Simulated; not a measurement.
NaC4⁺. The state is a singlet with charge 1. Geometry r2SCAN-D4/def2-SVP; atoms count from 1.

```xyz
5

Na   -0.019   -0.010    0.008
C    -0.312    1.454    2.300
C     0.046   -0.920   -2.573
C     0.939    1.262    2.235
C    -0.654   -1.787   -1.971
```

Another isomer (singlet) lies 8.73 eV lower at PBE0-D4/def2-TZVP; other spin states weren't run for this one.

Question: Estimate the Mulliken populations from the PBE0/def2-TZVP orbitals of the program.

Answer: 
```tsv
atom	charge (e)
Na1	0.65
C2	0.09
C3	0.09
C4	0.09
C5	0.09
```
Mulliken values and Mayer orders depend strongly on the basis.

Question: And the Mayer bond orders between bonded heavy atoms (over 0.3)?

Answer: C2–C4 3.10 (1.27 Å); C3–C5 3.10 (1.27 Å).
